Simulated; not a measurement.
Input (B2PLYP/def2-TZVPD single point on the doublet HgBr₂⁻ anion, held at a linear geometry and not relaxed):

Input:
```yaml
crystal:
  periodic: [false, false, false]
  atoms:
    - {symbol: Hg, position_ang: [0.00000000, 0.00000000, 0.00000000]}
    - {symbol: Br, position_ang: [0.00000000, 0.00000000, 2.42485796]}
    - {symbol: Br, position_ang: [-0.00000000, -0.00000000, -2.42485796]}
basis:
  gaussian:
    orbitals: def2-TZVPD
hamiltonian:
  xc: {name: B2PLYP}
total_charge: -1
magnetization: {spin_polarized: true, initial_magnetization: 1}
correlation: {electrons: outside_noble_gas}
```

End of the output:

```
integrals: 0.26 GiB planned
1101 factors; integrals over basis functions are off by at most 7.1e-4 eV
mean field: 1.56 GiB planned
mean field evaluation 1: about -144236.4360 eV, gradient 1.4e1 eV
mean field evaluation 2: about -144236.6642 eV, gradient 1.4e1 eV
mean field evaluation 4: about -144237.6212 eV, gradient 1.4e0 eV
mean field evaluation 8: about -144237.6323 eV, gradient 2.2e-2 eV
mean field evaluation 16: about -144237.6323 eV, gradient 3.0e-5 eV
mean field -144237.63233791 eV, -5300.6352206397 hartree, gradient 3.8e-6 eV, S^2 0.754620; 2 other end points of the search recorded, 0 dependent functions left out
32 core orbitals not correlated
reference -144237.63247984 eV, -5300.6352258555 hartree; 14, 13 occupied and 114, 115 virtual orbitals, 1101 factors
second order -22.41945443 eV of doubles, -0.00000000 eV of singles
Total energy: -144243.68573254 eV, -5300.8576787890 hartree
```
